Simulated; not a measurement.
Reactions of C3H7FO (`OCCCF`).

Isolated molecules relaxed with PBE0-D4/def2-TZVP; ΔE leaves out vibrations. CCSD(T)/CBS adds triple-zeta CCSD(T) − MP2 to the extrapolated MP2 energy (def2 sets, frozen cores). This one scheme is used for every species. DFT in def2-TZVPP. Each species was taken in one conformer, which may not be the lowest.

```
                                                reaction  CCSD(T)/CBS(def2) (eV)
          `OCCCF` + `OC(F)(F)F` → `FCCOC(F)(F)F` + CH₃OH                    0.60
`OCCCF` + `FCC(F)CF` → `FC[C@@H](F)[C@H](F)CF` + ethanol                       ?
                       `OCCCF` + `NBF` → `OCNBF` + `CCF`                    0.17
                          `OCCCF` + HCl → `OCCCCl` + H–F                   -0.27
              `OCCCF` + `C#N` → `N#CCCO` + fluoromethane                   -0.15
                           `OCCCF` + H₂S → `FCCCS` + H₂O                       ?
                          `OCCCF` + HCl → `FCCCCl` + H₂O                   -0.35
                    `OCCCF` + SiH₄ → `FCC[SiH3]` + CH₃OH                       ?
                       `OCCCF` + `CBO` → `CBOCO` + `CCF`                    0.18
```

Q: Fill in the missing values. (Estimate.)

A: the program gave: `OCCCF` + `FCC(F)CF` → `FC[C@@H](F)[C@H](F)CF` + ethanol: -0.05 eV; `OCCCF` + H₂S → `FCCCS` + H₂O: -0.43 eV; `OCCCF` + SiH₄ → `FCC[SiH3]` + CH₃OH: -0.18 eV.

Largest T1 diagnostic: 0.014, for `C#N`.

Wall times of runs on species here (2 to 14 atoms): PBE0-D4/def2-TZVPP single point (24 runs), 0.15 to 15 s each on 2 to 4 threads, plus one NVIDIA H100 GPU for 2 of the runs; PBE0-D4/def2-TZVP vibrational analysis (18 runs), 0.8 s to 3.3 min each on 2 to 4 threads. They ran on various AMD EPYC, Arm Neoverse and Intel Xeon processors (where recorded). Some hosts and some GPUs were shared, so the times are rough. The program was a development build.
